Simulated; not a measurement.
`O=C=N[Si](F)(Cl)Cl` + NH₃ → `N[Si](F)(Cl)Cl` + `N=C=O`  (ligand exchange at the Si–N bond)

Program: an electronic-structure code. Geometries: PBE0-D4/def2-TZVP. ΔE: electronic, gas phase. CCSD(T)/CBS adds triple-zeta CCSD(T) − MP2 to the extrapolated MP2 energy (def2 sets, frozen cores). This one scheme is used for every species. DFT in def2-TZVPP. B3LYP here is the variant with VWN-RPA as its local correlation; programs differ in this. Each species was taken in one conformer, which may not be the lowest.

Problem. Is it downhill or uphill in electronic energy at CCSD(T)/CBS, and by how much? (An estimate is asked.)

Solution. The calculation gave: Uphill: ΔE = +6.1 kcal/mol.

Problem. What do these levels give: r2SCAN-D4, ωB97X-V, revPBE, B3LYP, HF/def2-SVP, CCSD/def2-SVP? (Estimate.)

Solution. The calculation gave: r2SCAN-D4 5.6, ωB97X-V 5.3, revPBE 5.2, B3LYP 5.5, HF/def2-SVP 7.1, CCSD/def2-SVP 6.3 kcal/mol.

Largest T1 diagnostic among the species: 0.018.

From BLYP to BHLYP (50 % exact exchange), in def2-TZVPP and without D4, ΔE moves by +0.8 kcal/mol. Leaving LDA and LC-ωPBE aside and taking each functional with its dispersion term where it has one, the values, not all of them listed here, spread over 1.5 kcal/mol, from PBE-D4 to B97M-V. LDA lies −1.2 kcal/mol from PBE without D4.

Wall times of runs on species here (4 to 7 atoms): LC-wPBE/def2-TZVPP single point, 0.75 s on 2 threads; PBE0-D4/def2-TZVP vibrational analysis (4 runs), 7.5 s to 2.6 min each on 2 to 4 threads. The processor was AMD EPYC 7R13 (where recorded). Some hosts were shared, so the times are rough. The program was a development build.
